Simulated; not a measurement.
Reaction (redistribution): `CC(C)[O][ZnH]` + `FB1OC[SiH]1Cl` → `CC(C)[O][Zn][Cl]` + `FB1OC[SiH2]1`

Program: an electronic-structure code. Geometries: PBE0-D4/def2-TZVP. ΔE: electronic, gas phase. CBS: MP2 limit from def2 TZ/QZ plus the TZ coupled-cluster correction, frozen cores. DFT in def2-TZVPP. B3LYP here is the variant with VWN-RPA as its local correlation; programs differ in this. Scalar relativity is left out up to krypton. Each species was taken in one conformer, which may not be the lowest.

```csv
level,ΔE (kJ/mol),difference from CCSD(T)/CBS
PBE-D4,-19.2,16.5
r2SCAN-D4,-24.0,11.7
PBE0-D4,-25.3,10.4
B3LYP-D4,-22.9,12.8
PBE0,-27.5,8.2
MP2/def2-TZVPP,-25.6,10.1
SCS-MP2/def2-TZVPP,-28.4,7.3
CCSD/def2-TZVPP,-32.2,3.5
MP2/def2-QZVPP,-30.3,5.4
SCS-MP2/def2-QZVPP,-32.8,2.9
CCSD(T)/CBS,-35.7,0
```

Largest T1 diagnostic among the species: 0.015.

In def2-TZVPP, CCSD(T) changes the Hartree–Fock value by +17.4 kJ/mol (the triples alone add +2.6 kJ/mol) and MP2 by +21.4 kJ/mol. The D4 term adds +4.2 kJ/mol with B3LYP and +2.2 kJ/mol with PBE0; it sums over pairs of atoms, weighted by their polarisabilities, and B3LYP, whose exchange is more repulsive, gets the larger term. From PBE to PBE0 (25 % exact exchange), in def2-TZVPP and without D4, ΔE moves by −5.7 kJ/mol.

CCSD(T)/CBS has its own doubt, a few kJ/mol, so smaller differences from it don't rank the levels.

Wall-clock times of runs on species here (9 to 13 atoms): PBE-D4/def2-TZVPP single point (4 runs), 2.6 to 8.5 s each on 2 to 4 threads, plus one NVIDIA H100 GPU for one of the runs; PBE0-D4/def2-TZVP vibrational analysis (3 runs), 2.5 to 5.4 min each on 2 to 4 threads, plus one NVIDIA H100 GPU for one of the runs. They ran on various AMD EPYC and Arm Neoverse processors. The hosts and some GPUs were shared, and the program was a development build.
